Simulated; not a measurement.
Consider the substitution at a C–S bond: `CBSCC` + `O=CO` → `CCOC=O` + `CBS`.

Calculated with an electronic-structure code (gas phase, PBE0-D4/def2-TZVP geometries, no zero-point term in ΔE). CCSD(T)/CBS is the MP2 limit (def2-TZVPP, def2-QZVPP) plus CCSD(T) − MP2 in def2-TZVPP, frozen cores. This one scheme is used for every species. Functionals use def2-TZVPP. B3LYP here is the variant with VWN-RPA as its local correlation; programs differ in this. One conformer a species, not always the lowest.

| level | ΔE (kJ/mol) | difference from CCSD(T)/CBS |
| --- | --- | --- |
| PBE0-D4 | 27.1 | 1.8 |
| B3LYP-D4 | 21.7 | -3.6 |
| ωB97X-V | 19.9 | -5.4 |
| ωB97M-V | 22.9 | -2.4 |
| B2PLYP | 21.8 | -3.5 |
| PBE | 26.3 | 1.0 |
| r2SCAN | 22.3 | -3.0 |
| PBE0 | 25.9 | 0.6 |
| B3LYP | 19.4 | -5.9 |
| MP2/def2-TZVPP | 28.7 | 3.4 |
| SCS-MP2/def2-TZVPP | 24.1 | -1.2 |
| CCSD(T)/def2-TZVPP | 21.6 | -3.7 |
| HF/def2-QZVPP | 12.8 | -12.5 |
| MP2/def2-QZVPP | 30.8 | 5.5 |
| SCS-MP2/def2-QZVPP | 26.4 | 1.1 |
| HF/CBS(def2) | 12.8 | -12.5 |
| CCSD(T)/CBS | 25.3 | 0 |

Largest T1 diagnostic among the species: 0.016.

In def2-TZVPP, CCSD(T) changes the Hartree–Fock value by +8.7 kJ/mol (the triples alone add +1.3 kJ/mol) and MP2 changes it by +15.9 kJ/mol.

CCSD(T)/CBS has its own doubt, a few kJ/mol and more with outer-core shells, so smaller differences from it don't rank the levels.

Wall times of runs on species here (5 to 14 atoms): PBE0-D4/def2-TZVPP single point (4 runs), 1.6 to 4.2 s each on 2 to 4 threads; CCSD(T)/def2-QZVPP single point, 8 min on 2 threads. They ran on various AMD EPYC and Arm Neoverse processors (where recorded). Some hosts were shared, so the times are rough. The program was a development build.
